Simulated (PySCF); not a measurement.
The vertical singlet excitations below were computed for one of the candidates. Theory: TDDFT PBE0/def2-SVPD, vertical, gas phase, core orbitals frozen in the response (PySCF 2.14.0, density-fitted response routines). Geometries: GFN2-xTB, one conformer each.

| state | E (eV) | λ (nm) | f |
| --- | --- | --- | --- |
| S1 | 5.99 | 207.0 | 0.026 |
| S2 | 6.20 | 199.9 | 0.027 |
| S3 | 6.79 | 182.6 | 0.0064 |
| S4 | 7.02 | 176.5 | 0.054 |
| S5 | 7.11 | 174.4 | 0.0038 |
| S6 | 7.35 | 168.6 | 0.015 |
| S7 | 7.64 | 162.2 | 0.0015 |
| S8 | 7.77 | 159.5 | 0.016 |

**Question.** Which structure fits? All have the formula C4H11NOSi.
A. `CCC/C=N\[SiH2]O`
B. `O[SiH2]NC1CCC1`
C. `C=CCN(C)[SiH2]O`
D. `CC(O[SiH2]N=C)C`
E. `[H]/N=C/C(C)(C)[SiH2]O`

**Answer.** B. Its S1, at 5.99 eV, is the highest among the candidates; the nearest of the others has S1 at 5.39 eV. S1 is HOMO→LUMO (96%). Löwdin shares by element: HOMO nitrogen 50%, carbon 21% or more, silicon 9% (atoms not listed hold the other 20%); LUMO oxygen 26%, silicon 24%, hydrogen 21% or more (atoms not listed hold the other 30%). At the same level the other candidates give, for their lowest levels:
- `[H]/N=C/C(C)(C)[SiH2]O`: 5.05 eV (f 0.020); 6.02 eV (f 0.035); 6.54 eV (f 0.044); 6.92 eV (f 0.009); 6.97 eV (f 0.008); T1 4.25 eV; HOMO -7.48, LUMO -0.85 eV
- `C=CCN(C)[SiH2]O`: 5.39 eV (f 0.022); 5.68 eV (f 0.011); 6.21 eV (f 0.016); 6.80 eV (f 0.024); 6.96 eV (f 0.017); T1 4.46 eV; HOMO -6.54, LUMO 0.07 eV
- `CCC/C=N\[SiH2]O`: 4.23 eV (f 0.001); 6.42 eV (f 0.059); 6.59 eV (f 0.004); 6.70 eV (f 0.047); 7.10 eV (f 0.037); T1 3.66 eV; HOMO -6.91, LUMO -0.69 eV
- `C=N[SiH2]OC(C)C`: 4.00 eV (f 0.000); 6.11 eV (f 0.002); 6.43 eV (f 0.006); 6.55 eV (f 0.076); 6.85 eV (f 0.023); T1 3.36 eV; HOMO -7.04, LUMO -0.95 eV

Shape of the structure used: `[OH:1][SiH2:2][NH:3][CH:4]1[CH2:5][CH2:6][CH2:7]1`: O1–Si2–N3–C4 -52°, Si2–N3–C4–C5 162°, H–O1–Si2–N3 -51°.
Triplets come from the Tamm–Dancoff approximation.

Timing: 5 timed runs behind this (TDDFT PBE0/def2-SVPD; inputs of 18 atoms) took 33 to 99 s of wall time each (median 84 s), on one thread of various Arm Neoverse processors. The hosts were shared with other jobs.
